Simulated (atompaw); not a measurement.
# Building the PAW (atompaw) potential for plutonium (Pu) (LDA (PW92), scalar-relativistic).

```
Element                 : plutonium
Generator               : atompaw 4.2.0.5
Type                    : PAW
Functional              : LDA (PW92)
Relativity              : scalar-relativistic
Frozen core             : [Xe] 4f14
Valence charge          : 26
Reference configuration : 5d10 5f6 6s2 6p6 6d0 7s1 7p1
Partial waves           : 6s (bound): rc 2.10 bohr; 7s (bound): rc 2.80 bohr; 6p (bound): rc 2.75 bohr; 7p (bound): rc 2.80 bohr; 5d (bound): rc 1.25 bohr; 6d (bound, empty): rc 2.80 bohr; 5f (bound): rc 1.40 bohr; 5f channel at 0.8 Ry: rc 1.40 bohr
Local potential         : troulliermartins scheme with l = 4 at 0 Ry, radius 1.95 bohr
Core correction         : smooth core density matched at 2.35 bohr
Augmentation charge     : sinc compensation charge, radius 2.05 bohr; PAW radius 2.80 bohr; waves and projectors: modrrkj vanderbiltortho
```

All-electron outer shells of the reference configuration (LDA (PW92), scalar-relativistic, ld1.x):

```csv
shell,level (eV),outermost node (bohr),outermost maximum (bohr)
5s,-339.01,0.36,0.61
5p,-224.47,0.39,0.67
5d,-107.51,0.41,0.76
6s,-50.82,0.75,1.29
6p,-24.10,0.85,1.56
7s,-5.02,1.69,3.38
5f,-3.64,0.42,0.99
6d,-2.65,1.03,2.42
7p,-1.75,2.17,4.99
```

(1) Does the generator finish with these settings?

## Answers

(1) No. atompaw 4.2.0.5 stopped with "atompaw: The overlap operator has at least one negative eigenvalue!": the overlap operator built from these waves and projectors is not positive definite.

The atompaw run behind this lasted 15 s of wall time on one thread (processor not recorded).
